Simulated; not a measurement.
The gradient vanishes at this geometry of C2H5NSi (drawn as N[SiH]1C=C1) (point group Cs).

```xyz
9

N      1.6817    -0.0860    -0.3162
Si     0.1743    -0.3244     0.4404
C     -1.4132    -0.3067    -0.4054
C     -1.2146     0.8145     0.3422
H      1.8168     0.4502    -1.1573
H      2.5329    -0.4819     0.0470
H      0.4490    -1.1607     1.6212
H     -2.2195    -0.6158    -1.0618
H     -1.8073     1.7109     0.4898
```
Charge 0, spin multiplicity 1.

Q: Minimum or saddle, according to frozen-core MP2/def2-TZVP, restricted?

A: Minimum. Harmonic wavenumbers (cm⁻¹): 77, 247, 262, 349, 637, 686, 712, 714, 786, 903, 951, 988 (the lowest ones).
